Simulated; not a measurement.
The numbers below are computed, except where a source is named.
Q: The table gives one normalised radial function P(r) = r R(r) of U77+ in [Ne] 3s2 3p3 (r in bohr). Code: a radial shooting solver on a logarithmic mesh with Libxc functionals. Model: scalar-relativistic Kohn-Sham, exchange-only LDA, spin-polarised, spherical densities, point nucleus; open shells are filled with parallel spins first (spin-orbit coupling, left out, can overturn this in heavy ions).

r         P
0.001037   1.2150
0.001287   1.3859
0.001585   1.5624
0.001967   1.7539
0.002442   1.9460
0.00303    2.1269
0.003731   2.2744
0.00463    2.3765
0.005747   2.3960
0.007075   2.3012
0.008781   2.0436
0.0109     1.5836
0.01342    0.9223
0.01665    0.0077
0.02067   -1.0939
0.02565   -2.2731
0.03158   -3.3167
0.0392    -4.0923
0.04865   -4.3570
0.0599    -4.0432
0.07434   -3.2152
0.09226   -2.1423
0.1136    -1.1892
0.141     -0.5041
0.175     -0.1573
0.2172    -0.0337
0.2674    -0.0049
0.3318    -0.0004
0.4118    0.0000

Which n and l does it have? It may be an empty orbital.

A: n = 2, l = 0: the number of nodes gives n - l - 1 = 1, the rise at small r (about r^(l+1), flatter next to the nucleus through relativity) gives l, and the extent must fit the shell. The curve is that of 2s down; the table hardly tells the two spins apart. 2s down: eigenvalue -28589 eV, 1 radial node at r = 0.0167 bohr, <r> = 0.0568 bohr, 90 % of the charge inside 0.0885 bohr.

Run time: the run behind this needed 0.17 s on one thread (processor not recorded).
